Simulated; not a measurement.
`[CH3][Sn]([F])([F])[F]` + H₂S → `[CH3][Sn]([F])([F])[SH]` + H–F at 700 K and 1 bar (ligand exchange at the Sn–F bond).

Program: an electronic-structure code. Geometries: PBE0-D4/def2-TZVP. ΔE: electronic, gas phase. CCSD(T)/CBS adds triple-zeta CCSD(T) − MP2 to the extrapolated MP2 energy (def2 sets, frozen cores). This one scheme is used for every species. Elements past krypton have def2 core potentials. For Sn outer-core shells are correlated without core-valence functions, which leaves a few kJ/mol of doubt a bond. Each species was taken in one conformer, which may not be the lowest.

```csv
species,CCSD(T)/CBS energy (Eh),H − E (kJ/mol),S (J/(mol·K))
`[CH3][Sn]([F])([F])[F]`,-553.37465,183.7,472.4
H₂S,-398.97279,64.8,236.9
`[CH3][Sn]([F])([F])[SH]`,-851.95646,211.7,524.8
H–F,-100.39570,45.2,198.5
```

H − E and S are ideal-gas, rigid-rotor, harmonic terms from PBE0-D4/def2-TZVP, for one conformer and one mirror image of each species. 1 Eh = 2625.50 kJ/mol, R = 8.31446 J/(mol·K).

Problem. By hand: ΔE, ΔH, ΔS and ΔG.

Solution. ΔE = (-851.95646) + (-100.39570) − (-553.37465) − (-398.97279) = -0.00472 Eh = -12.4 kJ/mol. Δ(H − E) = 211.7 + 45.2 − 183.7 − 64.8 = 8.4, so ΔH = -4.0 kJ/mol. ΔS = 524.8 + 198.5 − 472.4 − 236.9 = 14.0 J/(mol·K). ΔG = -4.0 − 700 × (14.0)/1000 = -13.8 kJ/mol.

Problem. By hand: the equilibrium constant, and the temperature at which ΔG would vanish if ΔH and ΔS stayed fixed.

Solution. log₁₀ K = −ΔG/(RT ln 10) = 1.0. ΔH and −TΔS have one sign here, so there is no such temperature.

TΔS isn't small against ΔH here. A doubt of 5 kJ/mol in ΔE shifts log₁₀ K by 0.4 here. Other conformers and mirror images would add mixing entropy, several J/(mol·K) or more a flexible species. Modes under 60 cm⁻¹, often nearly free rotors, make the harmonic entropy too high. These are equilibria of isolated gas molecules and say nothing of rates. Largest T1 diagnostic: 0.014 (customary marks: 0.02 for closed shells, 0.045 for open ones).

Wall-clock times of runs on species here (2 to 9 atoms): PBE0-D4/def2-TZVP relaxation (4 runs), 0.6 s to 3.1 min each; PBE0-D4/def2-TZVP vibrational analysis (4 runs), 1.2 s to 2.4 min each. They ran on 2 to 4 threads (processor not recorded). The program was a development build.
